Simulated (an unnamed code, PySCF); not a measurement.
Gas-phase reaction R1 → P1, each structure at its B3LYP-D3(BJ)/def2-TZVP stationary point, reached from a drawn start; harmonic modes at that level show minima.
R1, C6H6 (SMILES c1ccccc1) (charge 0, multiplicity 1, Z-matrix in Å and degrees):
```
C
H 1 1.0826
C 1 1.3905 2 120.00
H 3 1.0826 1 120.00 2 0.00
C 3 1.3905 4 120.00 1 180.00
H 5 1.0826 3 120.00 4 0.00
C 1 1.3905 2 120.00 3 -180.00
H 7 1.0826 1 120.00 2 0.00
C 7 1.3905 8 120.00 1 -180.00
H 9 1.0826 7 120.00 8 0.00
C 9 1.3905 10 120.00 7 180.00
H 11 1.0826 9 120.00 10 0.00
```
P1, C6H6 (SMILES C12C3C1C1C2C31) (charge 0, multiplicity 1, Z-matrix in Å and degrees):
```
C
H 1 1.0795
C 1 1.5181 2 129.51
H 3 1.0795 1 129.51 2 0.00
C 3 1.5181 4 129.51 1 -80.80
H 5 1.0795 3 129.51 4 0.00
C 1 1.5554 2 132.72 5 139.60
H 7 1.0795 1 132.72 2 0.00
C 7 1.5181 8 129.51 1 -139.60
H 9 1.0795 7 129.51 8 0.00
C 9 1.5181 10 129.51 7 80.80
H 11 1.0795 9 129.51 10 0.00
```

P less R. No zero-point or thermal terms.

Correlated levels freeze the cores. CBS: X⁻³ extrapolation of the correlation energy, Hartree–Fock from the larger set.

Codes used: unnamed code (Gaussian basis) for Hartree–Fock, density functionals and correlated methods; PySCF for the D3/D4 terms. No computed number here is a measurement.

PBE/def2-TZVPP gives 4.811 eV for the reaction energy.

**Question.** Where do these levels fall relative to PBE: PBE-D3(BJ)/def2-TZVPP, r2SCAN/def2-TZVPP, PBE0/def2-TZVPP, wB97M-V/def2-TZVPP, B2PLYP/def2-TZVPP, MP2/CBS(cc-pVTZ, cc-pVQZ), MP2/CBS(cc-pVTZ, cc-pVQZ) + ΔCCSD(T)/cc-pVTZ.

**Answer.** PBE-D3(BJ)/def2-TZVPP 0.038; r2SCAN/def2-TZVPP 0.351; PBE0/def2-TZVPP -0.066; wB97M-V/def2-TZVPP 0.021; B2PLYP/def2-TZVPP 0.521; MP2/CBS(cc-pVTZ, cc-pVQZ) 0.196; MP2/CBS(cc-pVTZ, cc-pVQZ) + ΔCCSD(T)/cc-pVTZ 0.178 eV. 6 of 7 lie above PBE; the widest gap is to B2PLYP/def2-TZVPP.

The unnamed code is a quantum-chemistry and plane-wave program.
